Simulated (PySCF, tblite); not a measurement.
A database entry of computed molecular properties. Lists by class give the value and the number of equivalent atoms.

```json
{
 "formula": "C6H5Cl",
 "smiles": "C=C1C=CC=C1Cl",
 "charge": 0,
 "multiplicity": 1,
 "geometry_level": "GFN2-xTB",
 "atoms_angstrom": [
  ["C", -1.993, -0.1, 0.123],
  ["C", -0.662, -0.055, 0.079],
  ["C", 0.293, -0.57, 1.057],
  ["C", 1.536, -0.31, 0.615],
  ["C", 1.467, 0.382, -0.662],
  ["C", 0.168, 0.534, -0.982],
  ["Cl", -0.488, 1.277, -2.372],
  ["H", -2.514, -0.557, 0.948],
  ["H", -2.593, 0.319, -0.668],
  ["H", 0.006, -1.066, 1.964],
  ["H", 2.462, -0.558, 1.101],
  ["H", 2.319, 0.704, -1.23]
 ],
 "electronic_structure_code": "PySCF",
 "results": {
  "GFN2-xTB geometry": {
   "point_group": "Cs",
   "rotational_constants_GHz": [3.904, 2.014, 1.329]
  },
  "PBE0/pcSseg-1 ground state and GIAO shieldings, non-relativistic": {
   "dipole_D": 1.46,
   "homo_eV": -6.38,
   "lumo_eV": -2.25,
   "shift_vs_computed_TMS_C_by_class_ppm": [
    [156.1, 1],
    [139.3, 1],
    [137.3, 1],
    [136.4, 1],
    [133.6, 1],
    [128.1, 1]
   ],
   "shift_vs_computed_TMS_H_by_class_ppm": [
    [6.6, 1],
    [6.55, 1],
    [6.48, 1],
    [6.24, 1],
    [6.24, 1]
   ],
   "shielding_other_nuclei_by_class_ppm": [
    ["Cl", 801.6, 1]
   ],
   "charges_hirshfeld_e_by_atom": [-0.05, -0.01, -0.07, -0.05, -0.07, -0.01, -0.02, 0.06, 0.05, 0.05, 0.06, 0.06]
  },
  "GFN2-xTB harmonic vibrations, gas phase": {
   "strongest_ir_bands_cm-1_km_per_mol_modes": [
    [800.0, 24.6, 1],
    [1296.1, 19.8, 1],
    [1535.1, 47.4, 1],
    [3132.8, 19.0, 1],
    [3152.9, 31.7, 1],
    [3157.1, 17.2, 1]
   ],
   "zpe_kcal_per_mol": 54.1
  }
 }
}
```

The zero-point energy, half the sum of the 30 harmonic wavenumbers, equals 18910 cm⁻¹ or 226 kJ/mol. In atomic units the dipole is 0.57 e·bohr (1 au = 2.5417 D). The rotational constants make it an asymmetric top with κ = (2B − A − C)/(A − C) = -0.47, nearer the prolate limit (−1).

Wall time with 12 atoms in the input: PBE0/pcSseg-1 NMR shielding in PySCF, 18 s, on one thread of Arm Neoverse V2. Time covers all that its run computed. The hosts were shared, so times are rough.
